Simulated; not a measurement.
H₉Si₄, charge +1, singlet, at a GFN2-xTB geometry (a state made from the parent by changing its charge); BLYP/6-31G** in the program.

The input:
Input:
```yaml
crystal:
  periodic: [false, false, false]
  atoms:
    - {symbol: Si, position_ang: [-0.68083034, 2.28875918, -0.02494311]}
    - {symbol: Si, position_ang: [-0.00341551, -0.00027584, 0.00687357]}
    - {symbol: Si, position_ang: [2.28921771, -0.55969711, 0.36701229]}
    - {symbol: Si, position_ang: [-1.60729921, -1.73017417, -0.34591088]}
    - {symbol: H, position_ang: [-0.05332715, 2.90115793, -1.19659514]}
    - {symbol: H, position_ang: [-0.21163880, 2.90455541, 1.21691080]}
    - {symbol: H, position_ang: [-2.14014748, 2.36088778, -0.12008547]}
    - {symbol: H, position_ang: [3.10039517, 0.26649167, -0.52776093]}
    - {symbol: H, position_ang: [2.48831740, -1.98171584, 0.08027516]}
    - {symbol: H, position_ang: [2.57458270, -0.26589372, 1.77184944]}
    - {symbol: H, position_ang: [-1.13656451, -2.95200198, 0.30822460]}
    - {symbol: H, position_ang: [-1.70060861, -1.90864935, -1.79505491]}
    - {symbol: H, position_ang: [-2.88842596, -1.30540053, 0.21979051]}
basis:
  gaussian:
    orbitals: 6-31G__.json
    point_charges:
      - {charge: -1.0, position_ang: [-2.4632, 5.3533, 1.8902]}
hamiltonian:
  xc: blyp
total_charge: 1
```
The basis file holds 6-31G** in the JSON format of the Basis Set Exchange.

The log (banner, timings and long lists left out):

```
Functional definition: BLYP
1314 factors; their error is unknown
mean field evaluation 1: about -31646.0430 eV, gradient 2.4e1 eV
mean field evaluation 2: about -31646.9888 eV, gradient 2.0e1 eV
mean field evaluation 4: about -31648.6473 eV, gradient 1.5e0 eV
mean field evaluation 8: about -31648.6561 eV, gradient 1.4e-1 eV
mean field evaluation 16: about -31648.5180 eV, gradient 1.0e-4 eV
mean field -31648.51802744 eV, -1163.0615853724 hartree, gradient 1.4e-5 eV, S^2 0.000000; 0 other end points of the search recorded, 0 dependent functions left out
reference -31648.51847419 eV, -1163.0616017903 hartree; 32, 32 occupied and 89, 89 virtual orbitals, 1314 factors
Total energy: -31648.51847419 eV, -1163.0616017903 hartree
```
